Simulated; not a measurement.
Isolated molecules relaxed with PBE0-D4/def2-TZVP; ΔE leaves out vibrations. CCSD(T)/CBS adds triple-zeta CCSD(T) − MP2 to the extrapolated MP2 energy (def2 sets, frozen cores). DFT in def2-TZVPP. B3LYP here is the variant with VWN-RPA as its local correlation; programs differ in this. For Br outer-core shells are correlated without core-valence functions, which leaves a few kJ/mol of doubt a bond. Scalar relativity is left out up to krypton. Each species was taken in one conformer, which may not be the lowest.

Reaction (substitution at a C–Si bond): `O[Si](O)(O)CF` + HBr → `FCBr` + `O[SiH](O)O`

| level | ΔE (kJ/mol) |
| --- | --- |
| ωB97X-V | 39.7 |
| ωB97M-V | 42.0 |
| r2SCAN | 36.8 |
| B3LYP | 33.0 |
| HF/def2-TZVPP | 34.2 |
| SCS-MP2/def2-TZVPP | 33.2 |
| HF/def2-QZVPP | 33.9 |
| HF/CBS(def2) | 33.9 |

(1) What does CCSD(T)/CBS give? (Estimate.)

Largest T1 diagnostic among the species: 0.012.

## Answers

(1) Computed: +39.4 kJ/mol. The listed levels differ from it by 0.3, 2.6, -2.6, -6.4, -5.2, -6.2, -5.5, -5.5 kJ/mol.

From PBE to PBE0 (25 % exact exchange), in def2-TZVPP and without D4, ΔE moves by +3.9 kJ/mol. The D4 term adds +5.5 kJ/mol with B3LYP and +3.3 kJ/mol with PBE0; it sums over pairs of atoms, weighted by their polarisabilities, and B3LYP, whose exchange is more repulsive, gets the larger term.

CCSD(T)/CBS has its own doubt, a few kJ/mol and more with outer-core shells, so smaller differences from it don't rank the levels.

Wall times of runs on species here (2 to 11 atoms): PBE0-D4/def2-TZVPP single point (4 runs), 0.5 to 3.4 s each; wB97M-V/def2-TZVPP single point (4 runs), 1.5 to 13 s each; MP2/def2-QZVPP single point (3 runs), 5.5 to 27 s each; CCSD(T)/def2-TZVPP single point (4 runs), 0.89 s to 5.7 min each. They ran on 2 to 4 threads of AMD EPYC 7R13 or Arm Neoverse V1 (where recorded). Some hosts were shared with other jobs. The program was a development build.
